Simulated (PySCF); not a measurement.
A side-by-side comparison of computed properties.

First species: H₁₂OP₂Si₄.
SMILES: `[SiH3]P([SiH3])[SiH2]O[SiH2]P`

Second species: C₁₁H₁₅N.
Numbering: `[CH3:1][N:2]1[CH2:3][CH2:4][CH2:5][CH2:6][c:7]2[cH:8][cH:9][cH:10][cH:11][c:12]21` (hydrogens: H13, H14, H15 on C1; H16, H17 on C3; H18, H19 on C4; H20, H21 on C5; H22, H23 on C6; H24 on C8; H25 on C9; H26 on C10; H27 on C11)

Levels: CAM-B3LYP/def2-SVPD for HOMO energy, LUMO energy, HOMO–LUMO gap and static isotropic polarisability; TDDFT CAM-B3LYP/def2-SVPD for lowest singlet excitation; TDA CAM-B3LYP/def2-SVPD for lowest triplet excitation (Tamm–Dancoff). Geometries: PBE0-D3(BJ)/def2-SVP. All species are isolated and taken at one optimised geometry, non-relativistic unless stated; the electronic structure was computed with PySCF and density fitting.

The conformers computed, where there is a choice (atom-mapped SMILES and torsion angles):
- `[SiH3:1][P:2]([SiH3:3])[SiH2:4][O:5][SiH2:6][PH2:7]`: Si1–P2–Si4–O5 83°, P2–Si4–O5–Si6 12°, Si4–O5–Si6–P7 -27°, H–P7–Si6–O5 -169°, H–P7–Si6–O5 96°

The conformers of `CN1CCCCc2ccccc21` aren't listed.

Task: Which of the two has the higher LUMO energy, and by how much?

Result: The second: 0.99 eV against 0.44 eV, a difference of 0.55 eV.

Task: Which has the higher HOMO energy?

Result: The second: -6.99 eV against -8.47 eV, a difference of 1.48 eV.

Task: Which has the higher T1 energy?

Result: The first: 5.28 eV against 3.83 eV, a difference of 1.45 eV.

Task: Which of the two has the higher HOMO–LUMO gap, and by how much?

Result: The first: 8.91 eV against 7.98 eV, a difference of 0.93 eV.

Task: Which of the two has the higher S1 energy, and by how much?

Result: The first: 5.95 eV against 4.90 eV, a difference of 1.05 eV.

Task: Which of the two has the higher static isotropic polarisability, and by how much?

Result: The first: 168.0 au against 134.8 au, a difference of 33.2 au.

On the first: The vertical singlet–triplet gap S1 − T1 is 0.67 eV (TDDFT singlet less Tamm–Dancoff triplet; S1: HOMO→LUMO, weight 0.59; T1: HOMO→LUMO, weight 0.52, beside HOMO→LUMO+1, weight 0.28). In wavenumbers S1 is 48000 cm⁻¹ (1 eV = 8065.54 cm⁻¹).

On the second: The 10 singlets span 4.90 to 7.00 eV, and their oscillator strengths add up to 0.72. No computed singlet falls in the visible range (750 to 380 nm, 1.65 to 3.26 eV); S1 lies 1.64 eV above its blue end.

Timing: of two timed runs behind this (TDDFT CAM-B3LYP/def2-SVPD; inputs of 19 to 27 atoms), the shorter took 1.7 min of wall time and the longer 34 min, on 1 to 2 threads of AMD EPYC 7B13 (where recorded). Some hosts were shared, so the times are rough.
